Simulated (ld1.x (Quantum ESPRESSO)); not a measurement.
**PBE PAW dataset for Lr (Z = 103), fully relativistic all-electron reference.**

Input for ld1.x (Quantum ESPRESSO) 7.5:

```
&input
   title='Lr', zed=103., rel=2, dft='PBE', iswitch=3,
   config='[Rn] 5f14 6d1 7s2 7p0', rel_dist='average',
   nld=5, rlderiv=4.10, eminld=-2.0, emaxld=5.0, deld=0.02
 /
 &inputp
   pseudotype=3, lpaw=.true., tm=.true., lloc=-1, rcloc=3.65,
   nlcc=.false.,
   which_augfun='PSQ', rmatch_augfun_nc=.true.,
   file_pseudopw='Lr.UPF', file_wfcaegen='ae.wfc', file_wfcncgen='nc.wfc', file_beta='beta', file_chi='chi', file_wfcusgen='us.wfc'
 /
6
7S  1  0   2.00   0.00  2.55  2.85  0.0
7S  1  0   0.00   2.00  2.55  2.85  0.0
7P  2  1   0.00   0.00  3.05  3.80  0.0
7P  2  1   0.00   1.00  3.05  3.80  0.0
6D  3  2   1.00   0.00  1.70  2.35  0.0
6D  3  2   0.00   0.75  1.70  2.35  0.0
 &test
   configts(1)='6d1 7s2 7p0'
 /
```

Command:

```bash
ld1.x < Lr.in > Lr.out
```

The program printed (shortened: banner, matrices, multipoles, cross overlaps and the repeated all-electron block are left out):

```
Program LD1 v.7.5
 classical turning point too close to mesh           7           0          -1
 classical turning point too close to mesh           7           1           1
 classical turning point too close to mesh           7           1          -2
     --------------------------- All-electron run ----------------------------

     Lr
     dirac relativistic calculation

     atomic number is103.00
     dft =PBE   lsd =0 sic =0 latt =0  beta=0.20 tr2=1.0E-14
     Exchange-correlation= PBE
                           (   1   4   3   4   0   0   0)
     mesh =1301 r(mesh) = 101.01520 a.u. xmin = -7.00 dx = 0.01250
     1 Ry =  13.60569312 eV, c = 137.03599908

     n l j   nl                  e(Ry)          e(Ha)          e(eV)
     Spin orbit split results
     1 0 0.5 1S 1( 2.00)    -11307.6087     -5653.8043   -153847.8538
     2 0 0.5 2S 1( 2.00)     -2208.8259     -1104.4129    -30052.6071
     2 1 0.5 2P 1( 2.00)     -2135.3697     -1067.6848    -29053.1845
     2 1 1.5 2P 1( 4.00)     -1632.1744      -816.0872    -22206.8642
     3 0 0.5 3S 1( 2.00)      -576.6165      -288.3083     -7845.2676
     3 1 0.5 3P 1( 2.00)      -543.6368      -271.8184     -7396.5557
     3 1 1.5 3P 1( 4.00)      -424.2792      -212.1396     -5772.6120
     4 0 0.5 4S 1( 2.00)      -156.1030       -78.0515     -2123.8892
     4 1 0.5 4P 1( 2.00)      -140.8476       -70.4238     -1916.3287
     4 1 1.5 4P 1( 4.00)      -108.0168       -54.0084     -1469.6429
     3 2 1.5 3D 1( 4.00)      -375.2987      -187.6493     -5106.1988
     3 2 2.5 3D 1( 6.00)      -352.9974      -176.4987     -4802.7748
     5 0 0.5 5S 1( 2.00)       -36.4956       -18.2478      -496.5476
     5 1 0.5 5P 1( 2.00)       -30.1224       -15.0612      -409.8358
     5 1 1.5 5P 1( 4.00)       -21.4047       -10.7024      -291.2260
     4 2 1.5 4D 1( 4.00)       -84.8277       -42.4138     -1154.1390
     4 2 2.5 4D 1( 6.00)       -79.1256       -39.5628     -1076.5586
     6 0 0.5 6S 1( 2.00)        -5.1782        -2.5891       -70.4528
     5 2 1.5 5D 1( 4.00)       -12.3056        -6.1528      -167.4262
     5 2 2.5 5D 1( 6.00)       -11.0338        -5.5169      -150.1228
     4 3 2.5 4F 1( 6.00)       -48.5722       -24.2861      -660.8579
     4 3 3.5 4F 1( 8.00)       -46.9606       -23.4803      -638.9318
     6 1 0.5 6P 1( 2.00)        -3.2490        -1.6245       -44.2044
     6 1 1.5 6P 1( 4.00)        -1.8977        -0.9489       -25.8196
     5 3 2.5 5F 1( 6.00)        -0.9462        -0.4731       -12.8733
     5 3 3.5 5F 1( 8.00)        -0.7516        -0.3758       -10.2265
     6 2 1.5 6D 1( 0.40)        -0.1265        -0.0632        -1.7206
     6 2 2.5 6D 1( 0.60)        -0.0809        -0.0404        -1.1005
     7 0 0.5 7S 1( 2.00)        -0.3827        -0.1913        -5.2064
     7 1 0.5 7P 1( 0.00)        -0.1308        -0.0654        -1.7796
     7 1 1.5 7P 1( 0.00)        -0.0703        -0.0352        -0.9567
     Averaged results
     1 0     1S 1( 2.00)    -11307.6087     -5653.8043   -153847.8538
     2 0     2S 1( 2.00)     -2208.8259     -1104.4129    -30052.6071
     2 1     2P 1( 6.00)     -1799.9062      -899.9531    -24488.9710
     3 0     3S 1( 2.00)      -576.6165      -288.3083     -7845.2676
     3 1     3P 1( 6.00)      -464.0650      -232.0325     -6313.9266
     4 0     4S 1( 2.00)      -156.1030       -78.0515     -2123.8892
     4 1     4P 1( 6.00)      -118.9604       -59.4802     -1618.5382
     3 2     3D 1(10.00)      -361.9179      -180.9590     -4924.1444
     5 0     5S 1( 2.00)       -36.4956       -18.2478      -496.5476
     5 1     5P 1( 6.00)       -24.3106       -12.1553      -330.7626
     4 2     4D 1(10.00)       -81.4064       -40.7032     -1107.5908
     6 0     6S 1( 2.00)        -5.1782        -2.5891       -70.4528
     5 2     5D 1(10.00)       -11.5425        -5.7713      -157.0442
     4 3     4F 1(14.00)       -47.6513       -23.8256      -648.3287
     6 1     6P 1( 6.00)        -2.3481        -1.1741       -31.9479
     5 3     5F 1(14.00)        -0.8350        -0.4175       -11.3608
     6 2     6D 1( 1.00)        -0.0991        -0.0496        -1.3485
     7 0     7S 1( 2.00)        -0.3827        -0.1913        -5.2064
     7 1     7P 1( 0.00)        -0.0905        -0.0452        -1.2310

     final scf error:  4.5E-15 reached in  29 iterations

     Etot =  -75571.020956 Ry,  -37785.510478 Ha,-1028196.120116 eV

     Ekin =  100509.306343 Ry,   50254.653172 Ha, 1367498.778112 eV
     Encl = -202560.661267 Ry, -101280.330634 Ha,-2755978.195996 eV
     Eh   =   27671.268486 Ry,   13835.634243 Ha,  376486.787349 eV
     Exc  =   -1190.934518 Ry,    -595.467259 Ha,  -16203.489581 eV

     normalization and overlap integrals

     s(1S/1S) =  1.000000  <r> =   0.0114  <r2> =    0.0002  r(max) =   0.0064
     s(2S/2S) =  1.000000  <r> =   0.0469  <r2> =    0.0027  r(max) =   0.0399
     s(2P/2P) =  1.000000  <r> =   0.0373  <r2> =    0.0018  r(max) =   0.0284
     s(2P/2P) =  1.000000  <r> =   0.0492  <r2> =    0.0030  r(max) =   0.0384
     s(3S/3S) =  1.000000  <r> =   0.1231  <r2> =    0.0175  r(max) =   0.1154
     s(3P/3P) =  1.000000  <r> =   0.1149  <r2> =    0.0156  r(max) =   0.1057
     s(3P/3P) =  1.000000  <r> =   0.1361  <r2> =    0.0216  r(max) =   0.1259
     s(4S/4S) =  1.000000  <r> =   0.2651  <r2> =    0.0795  r(max) =   0.2535
     s(4P/4P) =  1.000000  <r> =   0.2619  <r2> =    0.0783  r(max) =   0.2504
     s(4P/4P) =  1.000000  <r> =   0.3018  <r2> =    0.1035  r(max) =   0.2873
     s(3D/3D) =  1.000000  <r> =   0.1165  <r2> =    0.0159  r(max) =   0.0968
     s(3D/3D) =  1.000000  <r> =   0.1225  <r2> =    0.0175  r(max) =   0.1018
     s(5S/5S) =  1.000000  <r> =   0.5351  <r2> =    0.3204  r(max) =   0.5170
     s(5P/5P) =  1.000000  <r> =   0.5499  <r2> =    0.3399  r(max) =   0.5235
     s(5P/5P) =  1.000000  <r> =   0.6330  <r2> =    0.4501  r(max) =   0.6007
     s(4D/4D) =  1.000000  <r> =   0.2947  <r2> =    0.1000  r(max) =   0.2733
     s(4D/4D) =  1.000000  <r> =   0.3059  <r2> =    0.1075  r(max) =   0.2837
     s(6S/6S) =  1.000000  <r> =   1.1740  <r2> =    1.5418  r(max) =   1.0674
     s(5D/5D) =  1.000000  <r> =   0.6869  <r2> =    0.5360  r(max) =   0.6315
     s(5D/5D) =  1.000000  <r> =   0.7147  <r2> =    0.5804  r(max) =   0.6556
     s(4F/4F) =  1.000000  <r> =   0.2873  <r2> =    0.0957  r(max) =   0.2382
     s(4F/4F) =  1.000000  <r> =   0.2926  <r2> =    0.0991  r(max) =   0.2412
     s(6P/6P) =  1.000000  <r> =   1.3035  <r2> =    1.9154  r(max) =   1.1506
     s(6P/6P) =  1.000000  <r> =   1.5954  <r2> =    2.8827  r(max) =   1.3879
     s(5F/5F) =  1.000000  <r> =   0.9785  <r2> =    1.1690  r(max) =   0.7522
     s(5F/5F) =  1.000000  <r> =   1.0151  <r2> =    1.2685  r(max) =   0.7713
     s(6D/6D) =  1.000000  <r> =   3.0666  <r2> =   11.8919  r(max) =   2.0193
     s(6D/6D) =  1.000000  <r> =   3.5420  <r2> =   16.1627  r(max) =   2.2317
     s(7S/7S) =  1.000000  <r> =   3.4735  <r2> =   13.7434  r(max) =   2.9016
     s(7P/7P) =  1.000000  <r> =   4.8214  <r2> =   27.1226  r(max) =   3.8201
     s(7P/7P) =  1.000000  <r> =   6.2257  <r2> =   45.3759  r(max) =   4.8441

     ------------------------ End of All-electron run ------------------------

     --------------------- Generating PAW atomic setup --------------------

      Generating local potential from pseudized AE potential:
      Matching radius rcloc =   3.6500

      Local pseudo, rcloc= 3.634 Estimated cut-off energy=     1.84 Ry

      Computing core charge for PAW:

       r > 2.32 : true rho core
       r < 2.32 : rho core = a sin(br)/r    a=   1.86  b=   1.18

      Integrated core pseudo-charge :   4.63

     Fully relativistic calculation: |psi|^2

     Wfc 7S LC norm =  0.99995359 SC norm =  0.00004560 missing  0.00000081
     Speed at rcutus      0.456 a.u.,  v/c =  0.003324,  (v/c)^2 =  0.00001105

     Wfc 7P LC norm =  0.99997789 SC norm =  0.00002203 missing  0.00000008
     Speed at rcutus      0.302 a.u.,  v/c =  0.002203,  (v/c)^2 =  0.00000485

     Wfc 7P LC norm =  0.99998688 SC norm =  0.00001145 missing  0.00000167
     Speed at rcutus      0.257 a.u.,  v/c =  0.001876,  (v/c)^2 =  0.00000352

     Wfc 6D LC norm =  0.99993163 SC norm =  0.00006836 missing  0.00000001
     Speed at rcutus      0.661 a.u.,  v/c =  0.004822,  (v/c)^2 =  0.00002325

     Wfc 6D LC norm =  0.99994832 SC norm =  0.00005007 missing  0.00000161
     Speed at rcutus      0.629 a.u.,  v/c =  0.004592,  (v/c)^2 =  0.00002109
      Wfc-us  7S rcutus= 2.830  Estimated cut-off energy=     5.49 Ry
      Wfc-us  7S rcutus= 2.830  Estimated cut-off energy=     9.91 Ry
      Wfc-us  7P rcutus= 3.820  Estimated cut-off energy=     5.13 Ry
      Wfc-us  7P rcutus= 3.820  Estimated cut-off energy=     4.88 Ry
      Wfc-us  7P rcutus= 3.820  Estimated cut-off energy=     8.55 Ry
      Wfc-us  7P rcutus= 3.820  Estimated cut-off energy=     6.77 Ry
      Wfc-us  6D rcutus= 2.376  Estimated cut-off energy=    19.90 Ry
      Wfc-us  6D rcutus= 2.376  Estimated cut-off energy=    19.73 Ry
      Wfc-us  6D rcutus= 2.376  Estimated cut-off energy=    22.81 Ry
      Wfc-us  6D rcutus= 2.376  Estimated cut-off energy=    21.98 Ry

     Required augmentation: PSQ   radius:    3.800000

     Q pseudized with Bessel functions
     Expected ecutrho=     177.2813 due to l1=  2   l2=  2

     Estimated PAW energy =-1192.178876 Ryd

     ------------------- End of pseudopotential generation -------------------

 classical turning point too close to mesh           7           0          -1
 classical turning point too close to mesh           7           1           1
 classical turning point too close to mesh           7           1          -2
     Computing logarithmic derivative in   4.09203
     Computing logarithmic derivative in   4.09203
     Computing the partial wave expansion
     R is outside the sphere for l=    0 j= 0.50
     R is outside the sphere for l=    0 j= 0.50
     R is outside the sphere for l=    1 j= 0.50
     R is outside the sphere for l=    1 j= 0.50
     R is outside the sphere for l=    1 j= 1.50
     R is outside the sphere for l=    1 j= 1.50
     R is outside the sphere for l=    2 j= 1.50
     R is outside the sphere for l=    2 j= 1.50
     R is outside the sphere for l=    2 j= 2.50
     R is outside the sphere for l=    2 j= 2.50

     ---------------------- Testing the pseudopotential ----------------------

     Lr
     dirac relativistic calculation

     atomic number is103.00   valence charge is  3.00
     dft = SLA  PW   PBX  PBC   lsd =0 sic =0 latt =0  beta=0.20 tr2=1.0E-14
     mesh =1301 r(mesh) = 101.01520 xmin = -7.00 dx = 0.01250

     n l  j  nl             e AE (Ry)       e PS (Ry)    De AE-PS (Ry)
     3 2 1.5 6D   1( 0.40)       -0.12646       -0.12645       -0.00001
     3 2 2.5 6D   1( 0.60)       -0.08088       -0.08087       -0.00001
     1 0 0.5 7S   1( 2.00)       -0.38266       -0.38266       -0.00001
     2 1 0.5 7P   1( 0.00)       -0.13080       -0.13078       -0.00002
     2 1 1.5 7P   1( 0.00)       -0.07032       -0.07031       -0.00001

     eps = 8.9E-15  iter =  6

     Etot =  -75571.020956 Ry,  -37785.510478 Ha,-1028196.120116 eV
     Etotps = -1192.178837 Ry,    -596.089419 Ha,  -16220.419407 eV

     Ekin =      12.924130 Ry,       6.462065 Ha,     175.841752 eV
     Encl =     -16.549610 Ry,      -8.274805 Ha,    -225.168913 eV
     Ehrt =       2.380516 Ry,       1.190258 Ha,      32.388568 eV
     Ecxc =   -1190.933874 Ry,    -595.466937 Ha,  -16203.480814 eV

     ---------------------- End of pseudopotential test ----------------------
```

Generation and configuration tests took about 2 s on one core of a shared server CPU.

Transferability test of the new file with ld1.x, input:

```
&input
   title='Lr', zed=103., rel=2, dft='PBE', iswitch=2,
   config='[Rn] 5f14 6d1 7s2 7p0', rel_dist='average'
 /
 &test
   file_pseudo='Lr.UPF', nconf=8,
   configts(1)='6d1 7s2 7p0',
   configts(2)='6d1 7s1 7p0',
   configts(3)='6d1 7s0 7p0',
   configts(4)='6d1 7s1.5 7p0',
   configts(5)='6d0 7s2 7p0',
   configts(6)='6d1.5 7s1.5 7p0',
   configts(7)='6d1 7s1 7p1',
   configts(8)='6d2 7s0 7p0'
 /
```

```bash
ld1.x < Lr.test.in > Lr.test.out
```

Pseudopotential blocks of its output, shortened (energy terms left out):

```
     ---------------------- Testing the pseudopotential ----------------------

     n l  j  nl             e AE (Ry)       e PS (Ry)    De AE-PS (Ry)
     3 2 1.5 6D   1( 0.40)       -0.12646       -0.12645       -0.00001
     3 2 2.5 6D   1( 0.60)       -0.08088       -0.08087       -0.00001
     1 0 0.5 7S   1( 2.00)       -0.38266       -0.38266       -0.00001
     2 1 0.5 7P   1( 0.00)       -0.13080       -0.13078       -0.00002
     2 1 1.5 7P   1( 0.00)       -0.07032       -0.07031       -0.00001

     eps = 8.9E-15  iter =  6

     Etot =  -75571.020956 Ry,  -37785.510478 Ha,-1028196.120116 eV
     Etotps = -1192.178837 Ry,    -596.089419 Ha,  -16220.419407 eV

     ---------------------- End of pseudopotential test ----------------------
```

The test run then stopped with an error in new_paw_hamiltonian: “negative rho”.
